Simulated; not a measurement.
Values are calculated unless marked as measured or tabulated.
Db3+, 102 electrons, occupied as [Hg] 5f14 6p5 6d2 7s1 (not the ground configuration). Level of theory: scalar-relativistic Kohn-Sham, r2SCAN, spin-polarised, spherical densities, finite nucleus; open shells are filled with parallel spins first (spin-orbit coupling, left out, can overturn this in heavy ions); meta-GGA in the generalised Kohn-Sham scheme; Fermi nuclear charge, rms radius 5.96 fm (estimated from 0.836 A^(1/3) + 0.57 fm) (a radial shooting solver on a logarithmic mesh with Libxc functionals).

Unscreened Slater integrals over Kohn-Sham orbitals (hartree). They are taken over the spin-up orbitals.

integral,value
"F0(6d,6d)",0.45697
"F2(6d,6d)",0.24646
"F4(6d,6d)",0.16558
"F0(6d,7s)",0.39010
"G2(6d,7s)",0.14218
"F0(6d,5f)",0.56514
"F2(6d,5f)",0.17429
"F4(6d,5f)",0.088902
"G1(6d,5f)",0.075084
"G3(6d,5f)",0.062192
"G5(6d,5f)",0.048608
"F0(6d,6p)",0.52335
"F2(6d,6p)",0.25645
"G1(6d,6p)",0.28600
"G3(6d,6p)",0.18011
"F0(7s,7s)",0.35390
"F0(7s,5f)",0.44672
"G3(7s,5f)",0.025815
"F0(7s,6p)",0.42247
"G1(7s,6p)",0.053292
"F0(5f,5f)",1.0168
"F2(5f,5f)",0.51041
"F4(5f,5f)",0.33626
"F6(5f,5f)",0.24818
"F0(5f,6p)",0.75095
"F2(5f,6p)",0.31321
"G2(5f,6p)",0.17641
"G4(5f,6p)",0.13484
"F0(6p,6p)",0.64774
"F2(6p,6p)",0.35538

Derived for the open shells (J is the average intra-shell exchange parameter used in DFT+U). 6p: J = F2/5 = 0.07108 hartree. 6d: Racah B = F2/49 - 5 F4/441 = 0.003153 hartree, C = 35 F4/441 = 0.01314 hartree, C/B = 4.17, F4/F2 = 0.672, J = (F2 + F4)/14 = 0.02943 hartree.

The run behind this needed 0.33 s of wall time on one thread (processor not recorded).
